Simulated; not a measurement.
All-electron atom: Og in [Rn] 5f14 6d10 7s2 7p6 (a chosen configuration; the ground configuration is not known).

Calculated with a radial shooting solver on a logarithmic mesh with Libxc functionals: scalar-relativistic Kohn-Sham, PBE, spin-polarised, spherical densities, finite nucleus; Fermi nuclear charge, rms radius 6.14 fm (estimated from 0.836 A^(1/3) + 0.57 fm).

Energy parts (hartree):
total: -54157.1532
kinetic: 75574.4539
electron-nucleus: -147804.6111
Hartree: 18829.2594
exchange-correlation: -756.2554

Orbitals (lengths in bohr, moments of r in powers of bohr; <r^-3> diverges for s and p1/2; r(max) is where P^2 peaks):
orbital,occ.,eigenvalue (hartree),<r^4>,r(max),<r^-3>
1s,2,-8183.804,4.362e-08,0.004488,-
2s,2,-1713.506,5.092e-06,0.03068,-
2p,6,-1232.497,7.048e-06,0.02960,151000
3s,2,-465.7255,0.0001844,0.08998,-
3p,6,-338.3948,0.0003032,0.1006,40700
3d,10,-269.7669,0.0002504,0.08394,3268
4s,2,-137.1903,0.003416,0.2001,-
4p,6,-96.10248,0.006019,0.2291,12100
4d,10,-70.06738,0.007369,0.2324,922.7
4f,14,-47.01771,0.006471,0.1949,216.4
5s,2,-37.95822,0.04734,0.3962,-
5p,6,-24.09003,0.09173,0.4618,3602
5d,10,-14.39893,0.1515,0.5062,247.7
5f,14,-5.69295,0.2935,0.5453,45.67
6s,2,-8.14826,0.7074,0.7669,-
6p,6,-4.11511,1.754,0.9350,835.8
6d,10,-1.32646,5.592,1.147,41.28
7s,2,-1.02043,18.73,1.615,-
7p,6,-0.26144,111.4,2.264,93.26

The highest occupied level is 7p at -7.114 eV. Summed over all electrons, <r^2> = 97.62 bohr^2, which gives a Langevin (diamagnetic) susceptibility term of -77.3 x 10^-6 cm^3/mol. The density falls to 0.001 e/bohr^3 at r = 4.78 bohr. The electron density at the nucleus is 7.185e+07 e/bohr^3 (large components only).

Cost: the calculation behind this took 3.9 s on one thread (processor not recorded).
